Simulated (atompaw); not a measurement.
## LDA (PW92) PAW (atompaw) dataset for mercury (Hg), scalar-relativistic all-electron reference.

atompaw 4.2.0.5 input, output lines left out:

```
Hg 80
LDA-PW scalarrelativistic loggrid 2001 logderivrange -11 5 401
6 6 5 4 0 0
6 0 1.5
6 1 0
0 0 0
c
c
c
c
v
v
c
c
c
v
v
c
c
v
c
2
1.95 1.85 1.70 1.85
n
n
y
0.6
n
custom polynom2 7 10 vanderbiltortho sinc
3 0 vpsmatchnc
1.00
1.95
1.35
1.95
1.95
1.95
```

Does the generator finish with these settings?

Yes, a potential is produced.

Estimate the cutoffs (Ry, on a coarse ladder) from which the occupation-weighted sum of valence levels, in a spherical-Bessel basis at the reference potential, stays within 10 and 1 mRy of its value at 400 Ry.

180 Ry and over 300 Ry.

Does the potential have ghost states?

No extra level below or beside the all-electron valence levels (s, p, d, f tested).

Is the overlap operator S = 1 + Σ q|β⟩⟨β| positive definite (Bessel basis up to 400 Ry)?

Yes: its lowest eigenvalue is 0.53 (s channel).

Run time: the atompaw run behind this took 13 s of wall time on one thread (processor not recorded).
